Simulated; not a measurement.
Ionisation of the protactinium ion Pa+, [Rn] 5f2 7s2, to [Rn] 5f2 6d1 as the strength of local exchange is varied. Method: Dirac Kohn-Sham, Slater X-alpha exchange (alpha = 2/3 is LDA exchange), no correlation, spin-unpolarised, spherical densities, point nucleus; open shells are shared between the two j in proportion to 2j + 1; computed with a radial shooting solver on a logarithmic mesh with Libxc functionals.

alpha  E(Pa+) (hartree)  exchange (hartree)  IE (eV)  -e of the level emptied (eV)  <r> of it (bohr)
0.564       -27209.9274           -375.7877   12.248                 8.391 (7s1/2)             3.883
0.613       -27242.5955           -408.9316   12.411                 8.675 (7s1/2)             3.843
0.667       -27278.6428           -445.5484   12.589                 8.995 (7s1/2)             3.799
0.674       -27283.3192           -450.3020   12.612                 9.037 (7s1/2)             3.794
0.69        -27294.0109           -461.1734   12.664                 9.134 (7s1/2)             3.781
0.87        -27414.5834           -584.0528   13.230                10.265 (7s1/2)             3.642
0.919       -27447.4980           -617.6865   13.378                10.586 (7s1/2)             3.606
1.017       -27513.4453           -685.1887   13.666                11.242 (7s1/2)             3.536

NIST Atomic Spectra Database: 11.9 +/- 0.4 eV (semi-empirical). The central value is not met in this range of alpha. Spin polarisation and multiplet splitting are left out, so open shells lie too high by an amount that depends on their filling. Sharing an open shell by 2j + 1 raises it above the true ground level by a part of the spin-orbit splitting, which enters the differences from NIST.

Beside tabulated values, note that spin-unpolarised runs miss the spin-polarisation part of the exchange energy of open shells.

Timing: 16 timed runs behind this took 0.22 to 0.25 s of wall time each (median 0.24 s), on one thread (processor not recorded).
